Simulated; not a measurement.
Dispersion coefficients C6 (hartree bohr^6) between ground-configuration atoms and ions, from the Casimir-Polder integral (3/pi) of alpha_A(iw) alpha_B(iw). All-electron calculation, non-relativistic Kohn-Sham, LDA (Slater exchange, Perdew-Wang correlation), spin-polarised, spherical densities, point nucleus; open shells are filled with parallel spins first (spin-orbit coupling, left out, can overturn this in heavy ions). Program: a radial shooting solver on a logarithmic mesh with Libxc functionals. Response by self-consistent Sternheimer equations with the Hartree and adiabatic LDA kernel. For heavy and open-shell atoms this level of theory can miss by tens of per cent.

C6      Si+   Sn3+    In+    Pd+    V2+     Co    Zn+
Si+   98.98
Sn3+  59.11  38.92
In+   133.0  82.10  181.4
Pd+   78.06  52.10  108.5  70.56
V2+   34.40  23.66  48.32  32.12  14.74
Co    201.1  117.1  271.5  151.3  66.19  430.0
Zn+   83.17  51.14  113.4  67.37  29.99  170.6  70.92

Static polarisabilities (bohr^3): Si+ ([Ne] 3s2 3p1) 18.89, Sn3+ ([Kr] 4d10 5s1) 9.904, In+ ([Kr] 4d10 5s2) 26.33, Pd+ ([Kr] 4d9) 11.61, V2+ ([Ar] 3d3) 4.885, Co ([Ar] 3d7 4s2) 51.55, Zn+ ([Ar] 3d10 4s1) 16.99. The combination rule 2 Ca Cb / ((alpha_b/alpha_a) Ca + (alpha_a/alpha_b) Cb) gives 106.7 for In+-Pd+, against 108.5 from the integral.

Run times: 7 timed runs behind this took 0.89 to 5.5 s of wall time each (median 1.7 s), on one thread (processor not recorded).
